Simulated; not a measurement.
Coulomb parameter of the 5f shell of the fermium ion Fm2+ in the model configuration [Rn] 5f11 7s1, as a second difference U = [E(n + 0.5) + E(n - 0.5) - 2 E(n)] / (0.5)^2 with all orbitals relaxed. "Bare": the charge of the atom changes with n. "Screened": the 7s shell takes up the change at fixed total charge, which measures U(5f,5f) + U(7s,7s) - 2 U(5f,7s). All-electron calculation, Dirac Kohn-Sham, PBEsol, spin-unpolarised, spherical densities, point nucleus; open shells are shared between the two j in proportion to 2j + 1. Program: a radial shooting solver on a logarithmic mesh with Libxc functionals.

| case | configuration | E - E(n) (eV) |
|---|---|---|
| start | [Rn] 5f11 7s1 | 0.000 |
| bare +0.5 | [Rn] 5f11.5 7s1 | -10.978 |
| bare -0.5 | [Rn] 5f10.5 7s1 | 14.710 |
| screened +0.5 | [Rn] 5f11.5 7s0.5 | -3.476 |
| screened -0.5 | [Rn] 5f10.5 7s1.5 | 4.600 |

U(bare) = 14.928 eV, U(screened by 7s) = 4.496 eV.

Time and hardware: 5 timed runs behind this took 0.33 to 0.37 s of wall time each (median 0.33 s), on one thread (processor not recorded).
